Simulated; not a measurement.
The multiplicity was assumed; other spin states weren't computed.

Level of theory: PBE0-D3(BJ)/def2-TZVP // r2SCAN-D4/def2-SVP run with an electronic-structure code.

Input:
```yaml
crystal:
  periodic: [false, false, false]
  atoms:
    - { symbol: Co, position_ang: [-0.00196, -0.000064, -0.139163] }
    - { symbol: C, position_ang: [1.224898, -0.002916, 1.50992] }
    - { symbol: H, position_ang: [2.315179, -0.006009, 1.501105] }
    - { symbol: C, position_ang: [0.388364, 1.157791, 1.498544] }
    - { symbol: H, position_ang: [0.730395, 2.193002, 1.484908] }
    - { symbol: C, position_ang: [-0.976809, 0.720856, 1.481992] }
    - { symbol: H, position_ang: [-1.856175, 1.365265, 1.462249] }
    - { symbol: C, position_ang: [-0.980813, -0.714321, 1.482809] }
    - { symbol: H, position_ang: [-1.863757, -1.353835, 1.463705] }
    - { symbol: C, position_ang: [0.38184, -1.158867, 1.499879] }
    - { symbol: H, position_ang: [0.718036, -2.196, 1.487291] }
    - { symbol: C, position_ang: [1.021907, -0.000656, -1.814859] }
    - { symbol: H, position_ang: [2.110205, -0.000728, -1.888272] }
    - { symbol: C, position_ang: [-0.009528, 1.030919, -1.808845] }
    - { symbol: H, position_ang: [-0.010178, 2.119658, -1.87543] }
    - { symbol: C, position_ang: [-1.041109, -0.000552, -1.802094] }
    - { symbol: H, position_ang: [-2.130281, -0.000513, -1.861279] }
    - { symbol: C, position_ang: [-0.009628, -1.03213, -1.808222] }
    - { symbol: H, position_ang: [-0.010385, -2.120902, -1.874238] }
basis:
  gaussian: { orbitals: def2-tzvp }
hamiltonian:
  xc: pbe0
  dispersion: d3bj
output:
  orbitals: { seedname: orb }
  forces: true
scf:
  lower_state_search: light
magnetization:
  spin_polarized: false
```

Output:

```
Functional definition: PBE0
2551 factors; their error is unknown
mean field evaluation 1: about -47070.1610 eV, gradient 1.1e2 eV
mean field evaluation 2: about -46463.2797 eV, gradient 4.6e2 eV
mean field evaluation 4: about -47035.6745 eV, gradient 2.3e2 eV
mean field evaluation 8: about -47091.5209 eV, gradient 8.3e-1 eV
mean field -47091.52215988 eV, -1730.5815195954 hartree, gradient 1.1e-5 eV, S^2 0.000000; 0 other end points of the search recorded, 0 dependent functions left out
reference -47091.52219690 eV, -1730.5815209557 hartree; 45, 45 occupied and 333, 333 virtual orbitals, 2551 factors
Total energy: -47092.03159533 eV, -1730.6002410028 hartree
Atom 0 at    -0.001960    -0.000064    -0.139163 Å, force     0.099485    -0.001467    -0.481541 eV/Å
Atom 1 at     1.224898    -0.002916     1.509920 Å, force    -0.197288     0.001132     0.006892 eV/Å
Atom 2 at     2.315179    -0.006009     1.501105 Å, force    -0.404368     0.001162    -0.021222 eV/Å
Atom 3 at     0.388364     1.157791     1.498544 Å, force    -0.112445    -0.176993     0.066668 eV/Å
Atom 4 at     0.730395     2.193002     1.484908 Å, force    -0.129436    -0.385079    -0.021810 eV/Å
Atom 5 at    -0.976809     0.720856     1.481992 Å, force     0.148985    -0.149289     0.162210 eV/Å
Atom 6 at    -1.856175     1.365265     1.462249 Å, force     0.329320    -0.242931    -0.023577 eV/Å
Atom 7 at    -0.980813    -0.714321     1.482809 Å, force     0.149284     0.149383     0.160961 eV/Å
Atom 8 at    -1.863757    -1.353835     1.463705 Å, force     0.330584     0.241068    -0.023777 eV/Å
Atom 9 at     0.381840    -1.158867     1.499879 Å, force    -0.111017     0.177638     0.064671 eV/Å
Atom 10 at     0.718036    -2.196000     1.487291 Å, force    -0.127227     0.385727    -0.022155 eV/Å
Atom 11 at     1.021907    -0.000656    -1.814859 Å, force    -0.228523    -0.000239    -0.035304 eV/Å
Atom 12 at     2.110205    -0.000728    -1.888272 Å, force    -0.428199     0.000036     0.060746 eV/Å
Atom 13 at    -0.009528     1.030919    -1.808845 Å, force     0.013312    -0.226315    -0.022685 eV/Å
Atom 14 at    -0.010178     2.119658    -1.875430 Å, force     0.000911    -0.427758     0.056875 eV/Å
Atom 15 at    -1.041109    -0.000552    -1.802094 Å, force     0.224924    -0.000251    -0.013493 eV/Å
Atom 16 at    -2.130281    -0.000513    -1.861279 Å, force     0.427431    -0.000010     0.053060 eV/Å
Atom 17 at    -0.009628    -1.032130    -1.808222 Å, force     0.013308     0.226420    -0.023293 eV/Å
Atom 18 at    -0.010385    -2.120902    -1.874238 Å, force     0.000959     0.427766     0.056774 eV/Å
Dipole moment:     0.005542    -0.000031     0.078751 e Å
```

Cost: about 6 core-minutes (a rough figure).
